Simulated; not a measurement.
C2H2N3, charge -1, singlet, at a GFN2-xTB geometry (a state made from the parent by changing its charge) (a gas-phase anion, which may not be bound at this level); CCSD(T)/STO-3G.

The input:
Input:
```yaml
crystal:
  periodic: [false, false, false]
  atoms:
    - {symbol: C, position_ang: [1.03122527, 0.26943619, -0.15666116]}
    - {symbol: N, position_ang: [0.07689921, 1.17287628, 0.12394473]}
    - {symbol: C, position_ang: [-0.98983936, 0.36178684, 0.22336621]}
    - {symbol: N, position_ang: [-0.72726811, -0.91718413, 0.02493251]}
    - {symbol: N, position_ang: [0.60301301, -0.97797007, -0.22520459]}
    - {symbol: H, position_ang: [2.06709405, 0.54175000, -0.31383194]}
    - {symbol: H, position_ang: [-1.98391828, 0.72685719, 0.44789311]}
basis:
  gaussian:
    orbitals: STO-3G
total_charge: -1
magnetization: {spin_polarized: false}
correlation: {method: ccsd_t}
```

What the program printed (banner, timings and long lists left out):

```
Functional definition: HF
388 factors; integrals over basis functions are off by at most 3.2e-5 eV
mean field evaluation 1: about -6447.7715 eV, gradient 2.8e1 eV
mean field evaluation 2: about -6448.0426 eV, gradient 2.8e1 eV
mean field evaluation 4: about -6450.6138 eV, gradient 2.3e0 eV
mean field evaluation 8: about -6450.6561 eV, gradient 7.6e-5 eV
mean field evaluation 16: about -6450.3417 eV, gradient 2.4e0 eV
mean field -6450.65293267 eV, -237.0571228662 hartree, gradient 2.7e-6 eV, S^2 0.000000; 0 other end points of the search recorded, 0 dependent functions left out
5 core orbitals not correlated
reference -6450.65293267 eV, -237.0571228662 hartree; 13, 13 occupied and 9, 9 virtual orbitals, 388 factors
second order -7.66332739 eV of doubles, -0.00000000 eV of singles
cycle   1  -8.23793582 eV  change   -5.7e-1 eV  update   7.4e-2
cycle   2  -8.53654845 eV  change   -3.0e-1 eV  update   2.5e-2
cycle   3  -8.60489368 eV  change   -6.8e-2 eV  update   9.4e-3
cycle   4  -8.61424584 eV  change   -9.4e-3 eV  update   2.4e-3
cycle   5  -8.61427197 eV  change   -2.6e-5 eV  update   5.8e-4
cycle   6  -8.61388775 eV  change    3.8e-4 eV  update   1.3e-4
cycle   7  -8.61391756 eV  change   -3.0e-5 eV  update   3.8e-5
cycle   8  -8.61394401 eV  change   -2.6e-5 eV  update   1.2e-5
perturbative correction -0.25431037 eV, -0.0093457336 hartree
Total energy: -6459.52118705 eV, -237.3830252034 hartree
```
